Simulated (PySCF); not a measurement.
C₄H₁₂AlN.
Structure used (PBE0-D3(BJ)/def2-SVP), in Å, numbered top down from 1:
```
atom  x, y, z in Å
N1     2.8379    0.0887   -0.4895
Al2    1.1668    0.6044    0.6370
C3    -0.2885   -0.2866   -0.4018
C4    -1.5197    0.6075   -0.7102
C5    -2.1989    0.0132    0.5363
C6    -1.2355   -1.1829    0.4409
H7     3.6893    0.4738   -0.0781
H8     2.9563   -0.9239   -0.5453
H9     2.7723    0.4435   -1.4446
H10    1.6086   -0.0744    2.0305
H11    1.2932    2.2068    0.5212
H12    0.1466   -0.7878   -1.2897
H13   -2.0431    0.2938   -1.6302
H14   -1.3865    1.7018   -0.7494
H15   -1.9855    0.6220    1.4311
H16   -3.2827   -0.1798    0.5037
H17   -1.6794   -1.9982   -0.1566
H18   -0.8596   -1.6152    1.3835
```

Computed at PBE0/pcSseg-1 (PySCF, non-relativistic), with Q(14N) = 0.02044 b, Q(27Al) = 0.1466 b: N1, 14N (I = 1): χzz = -3.249 MHz, η = 0.002; Al2, 27Al (I = 5/2): χzz = 30.27 MHz, η = 0.063.

(1) Where would the pure quadrupole (NQR) lines of 14N at N1 fall for the rigid, isolated species?

(2) Where would the pure quadrupole (NQR) lines of 27Al at Al2 fall for the rigid, isolated species?

## Answers

(1) From ν± = (3/4)|χ|(1 ± η/3) and ν0 = |χ|η/2: ν+ 2.438 MHz, ν− 2.435 MHz, ν0 0.004 MHz (nitrogen bonded to Al and 3 H).

(2) From the eigenvalues of H = χ/[4I(2I − 1)] × [3Iz² − I(I + 1) + η(Ix² − Iy²)], steps between neighbouring levels, labelled as for η = 0: ±1/2↔±3/2 4.561 MHz, ±3/2↔±5/2 9.075 MHz (aluminium bonded to C, N and 2 H).

In a crystal, neighbours and librations shift these lines. A larger basis could move these couplings by a tenth or more.

The run behind these numbers computed NMR shieldings as well. Time: 32 s. Hardware: Arm Neoverse N1, one thread (shared host).

One conformer stands for the species.
